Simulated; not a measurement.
Calculated with an electronic-structure code (gas phase, PBE0-D4/def2-TZVP geometries, no zero-point term in ΔE). CBS: MP2 limit from def2 TZ/QZ plus the TZ coupled-cluster correction, frozen cores. This one scheme is used for every species. For Se outer-core shells are correlated without core-valence functions, which leaves a few kJ/mol of doubt a bond. Scalar relativity is left out up to krypton. Each species was taken in one conformer, which may not be the lowest.

`NC=[Se]` + `CBN` → `CBNC=[Se]` + NH₃  (substitution at a C–N bond)

```json
{"species": "`NC=[Se]`", "CCSD(T)/CBS(def2) energy (Eh)": "-2495.24969"}
{"species": "`CBN`", "CCSD(T)/CBS(def2) energy (Eh)": "-121.21267"}
{"species": "`CBNC=[Se]`", "CCSD(T)/CBS(def2) energy (Eh)": "-2559.94708"}
{"species": "NH₃", "CCSD(T)/CBS(def2) energy (Eh)": "-56.50880"}
```

(1) Work out ΔE.

Largest T1 diagnostic among the species: 0.017.

## Answers

(1) ΔE = (-2559.94708) + (-56.50880) − (-2495.24969) − (-121.21267) = 0.00648 Eh = +17.0 kJ/mol.

Leaving LDA and LC-ωPBE aside and taking each functional with its dispersion term where it has one, the values, not all of them listed here, spread over 5.7 kJ/mol, from B97M-V to CAM-B3LYP-D4. In def2-TZVPP, CCSD(T) changes the Hartree–Fock value by −10.7 kJ/mol (the triples alone add −2.0 kJ/mol) and MP2 changes it by −10.7 kJ/mol. At CCSD(T), def2-SVP lies +8.2 kJ/mol from the extrapolated value and def2-TZVPP +0.1 kJ/mol.

Wall times of runs on species here (4 to 11 atoms): LC-wPBE/def2-TZVPP single point (3 runs), 0.75 to 13 s each; CAM-B3LYP-D4/def2-TZVPP single point (4 runs), 0.56 to 15 s each; B97M-V/def2-TZVPP single point (4 runs), 1.2 to 22 s each; PBE0-D4/def2-TZVP vibrational analysis (4 runs), 7.5 s to 7.5 min each. They ran on 2 to 4 threads of AMD EPYC 7R13 or Arm Neoverse V1 (where recorded). Some hosts were shared with other jobs. The program was a development build.
